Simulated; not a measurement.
The protactinium ion Pa2.75+, configuration [Rn] 5f(up 1, down 1) 6d(up 0.25, down 0) (fractional occupations, a model configuration).

Calculated with a radial shooting solver on a logarithmic mesh with Libxc functionals: scalar-relativistic Kohn-Sham, PBE, spin-polarised, spherical densities, finite nucleus; Fermi nuclear charge, rms radius 5.6995 fm.

Energy parts (hartree):
total: -27189.4469
kinetic: 31793.9974
electron-nucleus: -68601.5281
Hartree: 10080.0507
exchange-correlation: -461.9668

Orbitals (lengths in bohr, moments of r in powers of bohr; r(90%) holds 90 % of the orbital's charge):
| orbital | occ. | eigenvalue (hartree) | <r^4> | r(90%) |
|---|---|---|---|---|
| 1s up | 1 | -4149.310 | 2.077e-07 | 0.0257 |
| 1s down | 1 | -4149.310 | 2.077e-07 | 0.0257 |
| 2s up | 1 | -773.2625 | 0.00002860 | 0.0910 |
| 2s down | 1 | -773.2624 | 0.00002860 | 0.0910 |
| 2p up | 3 | -645.3734 | 0.00002573 | 0.0885 |
| 2p down | 3 | -645.3732 | 0.00002573 | 0.0885 |
| 3s up | 1 | -195.0359 | 0.001010 | 0.221 |
| 3s down | 1 | -195.0359 | 0.001010 | 0.221 |
| 3p up | 3 | -159.4094 | 0.001194 | 0.231 |
| 3p down | 3 | -159.4094 | 0.001194 | 0.231 |
| 3d up | 5 | -127.8659 | 0.0009209 | 0.217 |
| 3d down | 5 | -127.8658 | 0.0009209 | 0.217 |
| 4s up | 1 | -49.86490 | 0.02055 | 0.466 |
| 4s down | 1 | -49.86478 | 0.02055 | 0.466 |
| 4p up | 3 | -38.21443 | 0.02840 | 0.506 |
| 4p down | 3 | -38.21432 | 0.02840 | 0.506 |
| 4d up | 5 | -26.27403 | 0.03591 | 0.539 |
| 4d down | 5 | -26.27389 | 0.03591 | 0.539 |
| 4f up | 7 | -13.55242 | 0.04252 | 0.562 |
| 4f down | 7 | -13.55227 | 0.04252 | 0.562 |
| 5s up | 1 | -11.54063 | 0.3795 | 0.963 |
| 5s down | 1 | -11.54020 | 0.3795 | 0.963 |
| 5p up | 3 | -7.96584 | 0.6262 | 1.09 |
| 5p down | 3 | -7.96548 | 0.6262 | 1.09 |
| 5d up | 5 | -4.15058 | 1.323 | 1.32 |
| 5d down | 5 | -4.15028 | 1.323 | 1.32 |
| 5f up | 1 | -0.80533 | 15.57 | 2.42 |
| 5f down | 1 | -0.80282 | 15.26 | 2.41 |
| 6s up | 1 | -2.40362 | 9.106 | 2.13 |
| 6s down | 1 | -2.40120 | 9.068 | 2.13 |
| 6p up | 3 | -1.54264 | 20.58 | 2.62 |
| 6p down | 3 | -1.53797 | 20.47 | 2.62 |
| 6d up | 0.25 | -0.73357 | 97.25 | 3.90 |
| 6d down | 0 | -0.72621 | 95.86 | 3.88 |

The highest occupied level is 6d up at -19.962 eV. The spin density at the nucleus is -3.327 e/bohr^3 (1s -0.002, 2s -0.100, 3s 0.007, 4s 0.071, 5s 0.029, 6s -3.332).

The calculation behind this took 0.44 s of wall time on one thread (processor not recorded).
